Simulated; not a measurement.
Results of a calculation; reference values are marked as such.
All-electron atom: Ne III in [He] 2s2 2p4. Level of theory: non-relativistic Kohn-Sham, PBE, spin-polarised, spherical densities, point nucleus; open shells are filled with parallel spins first (a radial shooting solver on a logarithmic mesh with Libxc functionals).

Local quantities along the radius. ELF = 1/(1 + alpha^2) is the electron localisation function; alpha = (tau - tau_W)/tau_unif compares the Pauli kinetic energy density with that of the uniform gas (summed over spins).

r (bohr),ELF,alpha
0.005016,1.000,0.004560
0.005566,1.000,0.004628
0.006127,1.000,0.004699
0.006798,1.000,0.004785
0.007543,1.000,0.004882
0.00837,1.000,0.004993
0.009213,1.000,0.005108
0.01022,1.000,0.005250
0.01134,1.000,0.005412
0.01259,1.000,0.005598
0.01385,1.000,0.005795
0.01537,1.000,0.006040
0.01706,1.000,0.006325
0.01893,1.000,0.006657
0.02083,1.000,0.007015
0.02312,1.000,0.007470
0.02565,1.000,0.008010
0.02846,1.000,0.008658
0.03133,1.000,0.009374
0.03477,1.000,0.01031
0.03858,1.000,0.01147
0.0428,1.000,0.01291
0.04712,1.000,0.01457
0.05228,1.000,0.01684
0.05801,1.000,0.01979
0.06437,0.999,0.02369
0.07085,0.999,0.02846
0.07862,0.999,0.03545
0.08724,0.998,0.04524
0.0968,0.997,0.05925
0.1066,0.994,0.07792
0.1182,0.989,0.1079
0.1312,0.977,0.1540
0.1456,0.951,0.2264
0.1602,0.901,0.3310
0.1778,0.794,0.5088
0.1973,0.618,0.7857
0.2189,0.415,1.188
0.241,0.268,1.652
0.2674,0.181,2.130
0.2967,0.152,2.361
0.3292,0.171,2.203
0.3624,0.235,1.805
0.4021,0.362,1.327
0.4461,0.525,0.9508
0.495,0.670,0.7018
0.5449,0.762,0.5591
0.6046,0.821,0.4663
0.6709,0.853,0.4143
0.7444,0.868,0.3894
0.8195,0.871,0.3843
0.9093,0.864,0.3961
1.009,0.846,0.4269
1.119,0.812,0.4814
1.232,0.761,0.5601
1.367,0.677,0.6907
1.517,0.555,0.8946
1.684,0.402,1.219
1.853,0.257,1.701
2.056,0.131,2.576
2.282,0.055,4.146
2.532,0.019,7.131
2.787,0.006,12.54
3.092,0.002,24.89

On this mesh the ELF has minima near r = 0.30 bohr, which separate the shells, and maxima near 0.82 (0.87).

Self-consistent cycle (total energy in hartree, residual of the potential): 1: -126.016586, 3e+00; 2: -126.346547, 2e+00; 3: -126.535635, 1e-01; 4: -126.536634, 1e-01; 5: -126.537628, 1e-02; 6: -126.537646, 1e-04; 7: -126.537646, 3e-05; 8: -126.537646, 2e-06; 9: -126.537646, 1e-06; 10: -126.537646, 6e-07; 11: -126.537646, 1e-08; 12: -126.537646, 3e-09; 13: -126.537646, 1e-09.

Run time: the calculation behind this took 0.07 s (wall time) on one thread of Arm Neoverse V2. The host was shared, so the time is rough.
